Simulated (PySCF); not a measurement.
These are PBE-D3(BJ)/def2-TZVP // PBE0-D3(BJ)/def2-TZVP run with PySCF values and carry that method's errors. Gas-phase values, no solvent. One relaxed conformer stands for a flexible species; it need not be the lowest. Delta-SCF ions had no search for a lower state. 

Reference species (SMILES): `[SiH2]=C([SiH3])[SiH3]` (neutral, multiplicity 1).

The vertical ionisation energy (Delta-SCF) is 8.75 eV. The HOMO–LUMO gap is 3.40 eV.

Changed species: `[SiH]([SiH2][SiH3])=C` (C–Si–Si–Si torsion 111°).

Problem. Give the shifts of the vertical ionisation energy (Delta-SCF) and HOMO–LUMO gap.

Solution. the vertical ionisation energy (Delta-SCF) drops by 0.41 eV, to 8.34 eV; the HOMO–LUMO gap drops by 0.16 eV, to 3.24 eV.
